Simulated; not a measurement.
Consider the cleavage of the Si–B bond: `CB[SiH](C)F` + `BO` → `BO[SiH](C)F` + `BC`.

Calculated with an electronic-structure code (gas phase, PBE0-D4/def2-TZVP geometries, no zero-point term in ΔE). CCSD(T)/CBS is the MP2 limit (def2-TZVPP, def2-QZVPP) plus CCSD(T) − MP2 in def2-TZVPP, frozen cores. This one scheme is used for every species. Functionals use def2-TZVPP. One conformer a species, not always the lowest.

CCSD(T)/CBS gives -134.2 kJ/mol.

Problem. Another level gave -159.3 kJ/mol. Which?
A. PBE-D4/def2-TZVPP
B. CCSD/def2-TZVPP
C. PBE0-D4/def2-TZVPP
D. HF/def2-TZVPP

Solution. D. HF/def2-TZVPP -159.3, PBE-D4 -108.9, PBE0-D4 -118.7, CCSD/def2-TZVPP -136.7 kJ/mol.

Largest T1 diagnostic among the species: 0.014.

In def2-TZVPP, CCSD(T) changes the Hartree–Fock value by +25.7 kJ/mol (the triples alone add +3.1 kJ/mol) and MP2 changes it by +18.9 kJ/mol. From PBE to PBE0 (25 % exact exchange), in def2-TZVPP and without D4, ΔE moves by −9.9 kJ/mol.

CCSD(T)/CBS has its own doubt, a few kJ/mol and more with outer-core shells, so smaller differences from it don't rank the levels.

Wall-clock times of runs on species here (5 to 13 atoms): PBE-D4/def2-TZVPP single point (4 runs), 0.75 to 2.8 s each; CCSD(T)/def2-TZVPP single point (4 runs), 2.5 s to 3.5 min each. They ran on 2 to 4 threads of Arm Neoverse V1 or Arm Neoverse V2 (where recorded). Some hosts were shared with other jobs. The program was a development build.
